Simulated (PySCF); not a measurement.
This PySCF input asks for the NMR shieldings of SMILES Cl[Si@]1(Br)CCCC[SiH2]1, C$_{4}$H$_{10}$BrClSi$_{2}$; the geometry comes from GFN2-xTB.

```python
import basis_set_exchange as bse
import numpy as np
from pyscf import gto, dft
from pyscf.prop import nmr

atoms = """
Cl    2.012050    1.779229   -1.946072
Si    1.502549    1.046745   -0.111578
Br    3.238020    1.487030    1.255097
C     1.428585   -0.858111   -0.205181
C     0.075157   -1.357762   -0.716672
C    -1.107004   -1.047757    0.208094
C    -1.676926    0.369389    0.071628
Si   -0.535776    1.744136    0.734669
H     1.612820   -1.291171    0.780958
H     2.213759   -1.243884   -0.860970
H     0.136262   -2.443167   -0.836242
H    -0.121008   -0.937974   -1.706967
H    -0.808810   -1.227285    1.244267
H    -1.906541   -1.757600   -0.023059
H    -2.632177    0.408200    0.598214
H    -1.907503    0.552803   -0.980652
H    -0.995323    3.059155    0.280983
H    -0.536892    1.724341    2.201827
"""
names = dict.fromkeys(["Cl", "Si", "Br", "C", "H"], "pcSseg-1")
basis = {el: gto.basis.parse(bse.get_basis(n, elements=[el], fmt="nwchem")) for el, n in names.items()}
mol = gto.M(atom=atoms, basis=basis, charge=0, verbose=0)
mf = dft.RKS(mol, xc="PBE0")
mf.grids.level = 2
mf.grids.alignment = dft.numint.BLKSIZE   # the property module wants whole blocks of grid points
mf.conv_tol = 1e-9
mf.kernel()

calc = nmr.RKS(mf)   # GIAO
C = mf.mo_coeff
Co = C[:, mf.mo_occ > 0]
resp = mf.gen_response(singlet=True, hermi=2)
def vind(x):   # induced exchange potential for any number of trial vectors
    d = np.einsum("pi,xij,qj->xpq", C, 2 * x.reshape(-1, C.shape[1], Co.shape[1]), Co, optimize=True)
    return np.einsum("xpq,pi,qj->xij", resp(d - d.transpose(0, 2, 1)), C, Co, optimize=True).ravel()
mo1, _ = nmr.rhf.solve_mo1(calc, with_cphf=vind)
sigma = calc.kernel(mo1)
for i, s in enumerate(sigma):   # ppm
    w = np.linalg.eigvalsh((s + s.T) / 2)
    print("%2d %-2s iso %8.1f  s11 %8.1f  s22 %8.1f  s33 %8.1f" % (i, mol.atom_pure_symbol(i), w.mean(), *w))
```

Q: What does it print?

A: 
```
 0 Cl iso    890.5  s11    797.6  s22    903.0  s33    970.9
 1 Si iso    303.4  s11    292.0  s22    293.1  s33    325.1
 2 Br iso   2429.9  s11   2051.2  s22   2475.5  s33   2763.2
 3 C  iso    150.7  s11    139.4  s22    147.3  s33    165.4
 4 C  iso    157.7  s11    148.0  s22    152.6  s33    172.4
 5 C  iso    157.2  s11    148.0  s22    156.5  s33    167.0
 6 C  iso    175.4  s11    155.8  s22    177.2  s33    193.2
 7 Si iso    414.8  s11    389.5  s22    408.6  s33    446.4
 8 H  iso     30.4  s11     25.7  s22     31.1  s33     34.3
 9 H  iso     29.8  s11     25.5  s22     29.4  s33     34.6
10 H  iso     29.6  s11     23.1  s22     28.4  s33     37.2
11 H  iso     30.4  s11     27.1  s22     29.7  s33     34.4
12 H  iso     30.6  s11     27.8  s22     28.7  s33     35.1
13 H  iso     29.5  s11     23.2  s22     28.3  s33     37.0
14 H  iso     30.3  s11     24.7  s22     27.8  s33     38.5
15 H  iso     31.0  s11     27.7  s22     28.4  s33     36.8
16 H  iso     27.6  s11     24.1  s22     25.4  s33     33.4
17 H  iso     27.7  s11     24.0  s22     26.3  s33     32.6
```

These numbers come from an equivalent density-fitted implementation of the same equations, which agrees with the script to about 0.01 ppm for H and up to a few tenths of a ppm for heavy atoms, so last digits may differ.

Relativistic effects, spin–orbit coupling among them, are left out; they matter for Br and for the light atoms bonded to it.

Size and cost of the density-fitted run: 231 basis functions, 55 s wall time on 1 thread of an Arm Neoverse V2, shared host; peak memory 1 GiB.
